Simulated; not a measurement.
Species: Mt I. Configuration: [Rn] 5f14 6d7 7s2 (a chosen configuration; the ground configuration is not known). All-electron calculation, scalar-relativistic Kohn-Sham, PBE, spin-polarised, spherical densities, finite nucleus; open shells are filled with parallel spins first (spin-orbit coupling, left out, can overturn this in heavy ions); Fermi nuclear charge, rms radius 6.02 fm (estimated from 0.836 A^(1/3) + 0.57 fm). Program: a radial shooting solver on a logarithmic mesh with Libxc functionals.

Radial electron density D(r) = 4 pi r^2 rho(r):

| r (bohr) | D(r) (e/bohr) | spin D(r) |
|---|---|---|
| 0.001888 | 103.0 | 0.0000112 |
| 0.0026 | 129.6 | -3.51e-07 |
| 0.003552 | 152.9 | -0.0000346 |
| 0.004853 | 167.5 | -0.000118 |
| 0.00663 | 167.7 | -0.000291 |
| 0.009057 | 154.9 | -0.000579 |
| 0.01247 | 143.0 | -0.000826 |
| 0.01704 | 156.0 | -0.0000263 |
| 0.02328 | 197.1 | 0.00513 |
| 0.0318 | 226.3 | 0.0221 |
| 0.04345 | 203.5 | 0.0584 |
| 0.05983 | 179.4 | 0.0994 |
| 0.08174 | 214.9 | 0.0813 |
| 0.1117 | 208.5 | -0.00204 |
| 0.1526 | 152.5 | 0.0391 |
| 0.2101 | 171.8 | 0.173 |
| 0.287 | 133.1 | 0.0249 |
| 0.3921 | 70.27 | 0.155 |
| 0.5357 | 69.69 | 0.356 |
| 0.7318 | 48.10 | -0.0557 |
| 1.008 | 25.47 | 0.674 |
| 1.377 | 13.60 | 1.90 |
| 1.881 | 6.555 | 1.74 |
| 2.57 | 2.942 | 0.797 |
| 3.511 | 0.9687 | 0.184 |
| 4.835 | 0.1739 | 0.0144 |
| 6.605 | 0.01543 | -0.000681 |
| 9.023 | 0.0005055 | -0.000103 |

D(r) has 5 maxima, at r = 0.00569, 0.0326, 0.0944, 0.222, 0.515 bohr, and minima at 0.0129, 0.0579, 0.161, 0.428 bohr, inside which lie 1.78, 10.59, 30.31, 62.85 electrons.

Time and hardware: the calculation behind this took 0.36 s (wall time) on one thread (processor not recorded).
